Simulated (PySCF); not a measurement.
Structure problem from calculated spectra and properties.

Elements present: C, F, H and O. Monoisotopic mass: 112.0324 u.

* UV, strongest line: among the 6 lowest singlet transitions: S2 at 5.50 eV (225 nm, f = 0.377) [TDDFT PBE0/def2-SVPD]
* Dipole: 4.59 D [PBE0/def2-SVPD]
* NMR, other nuclei: isotropic shieldings of nuclei other than C and H, by class: 29 (1 O), 251 (1 F) ppm [GIAO PBE0/pcSseg-1]
* 1H NMR: chemical shifts (computed TMS as zero) by class: 6.37 (1 H), 6.14 (1 H), 2.19 (3 H) ppm [GIAO PBE0/pcSseg-1]
* UV, first state: lowest singlet excitation: 4.10 eV (302 nm, f = 0.001) [TDDFT PBE0/def2-SVPD]
* Rotational structure: rotational constants A, B, C: 2.768, 1.658, 1.044 GHz [GFN2-xTB]
* Triplet: lowest triplet excitation (Tamm–Dancoff): 3.33 eV [TDA PBE0/def2-SVPD]
* 13C NMR: chemical shifts (computed TMS as zero) by class: 162.5 (1 C), 147.2 (1 C), 142.0 (1 C), 140.6 (1 C), 134.3 (1 C), 24.3 (1 C) ppm [GIAO PBE0/pcSseg-1]

Gas-phase values; electronic properties from PySCF, density fitting. Levels stand in brackets. NMR shifts are as computed; neighbouring signals can stand in another order in a measured spectrum. One conformer (not necessarily the lowest) at the GFN2-xTB geometry, without solvent, vibrations or thermal averaging. NMR classes are plain means over equivalent atoms (diastereotopic ones count apart unless rotation or inversion swaps them), as if these changed places fast.

Task: Which formula fits the mass and the elements?

Result: C6H5FO (calculated 112.0324). No other formula that holds each of these elements comes within 0.0003 u with a fitting electron parity and a possible valence count.

Task: Propose a structure and show how it fits.

Result: Numbering: `[CH2:1]=[C:2]([CH3:3])[c:4]1[c:5]([F:6])[c:7]1=[O:8]`. Its formula, C6H5FO, gives 4 degrees of unsaturation: 1 ring and 3 π bonds in the structure found (Kekulé form). 6 carbons fall into 6 classes; from least to most shielded: unsaturated ring carbon [C5] (162.5 ppm), unsaturated ring carbon [C4] (147.2 ppm), ring carbonyl carbon [C7] (142.0 ppm), terminal =CH2 carbon [C1] (140.6 ppm), fully substituted alkene carbon [C2] (134.3 ppm), allylic carbon [C3] (24.3 ppm). Hydrogen classes from least to most shielded: 1 H on a terminal =CH2 carbon, C1 (6.37 ppm), 1 H on a terminal =CH2 carbon, C1 (6.14 ppm), 3 H on an allylic carbon, C3 (2.19 ppm). The other shieldings belong to: 29 ppm, carbonyl oxygen [O8]; 251 ppm, fluorine bonded to C [F6]. S1 is mainly HOMO→LUMO (weight 0.98); the largest Löwdin shares of the orbital it empties are 0.53 on the carbonyl oxygen, 0.15 on the ring carbonyl carbon, 0.11 on an unsaturated ring carbon and 0.10 on an unsaturated ring carbon, of the orbital it fills 0.27 on the terminal =CH2 carbon, 0.18 on an unsaturated ring carbon, 0.17 on the fully substituted alkene carbon and 0.15 on an unsaturated ring carbon. By its constants the optimised geometry is an asymmetric top. Structure: `C=C(C)C1=C(F)C1=O`. Computed isomers that give other values at the same levels: `Oc1ccccc1F` (13C chemical shifts (computed TMS as zero) by class: 160.0 (1 C), 152.1 (1 C), 130.5 (1 C), 124.5 (1 C), 122.3 (1 C), 121.3 (1 C) ppm); `Oc1ccc(F)cc1` (rotational constant A: 5.683 GHz; this holds for the one conformer computed); `Oc1cccc(F)c1` (13C chemical shifts (computed TMS as zero) by class: 173.6 (1 C), 164.9 (1 C), 136.7 (1 C), 115.3 (1 C), 112.1 (1 C), 105.8 (1 C) ppm). The assignments are read from this structure; whether some other isomer fits the data as well wasn't checked.

Shape of the structure used: `[CH2:1]=[C:2]([CH3:3])[c:4]1[c:5]([F:6])[c:7]1=[O:8]`: C1–C2–C4–C5 -177°.

Timing: 5 timed runs behind this (inputs of 13 atoms) needed 17 to 32 s of wall time each (median 22 s), on one thread of Arm Neoverse V1 or Intel Xeon Platinum 8488C (where recorded). Among them: PBE0/pcSseg-1 NMR shielding (3 runs), 17 to 22 s each; TDDFT PBE0/def2-SVPD, 32 s. The times give a sense of scale, and aren't a controlled comparison. Some hosts were shared with other jobs.
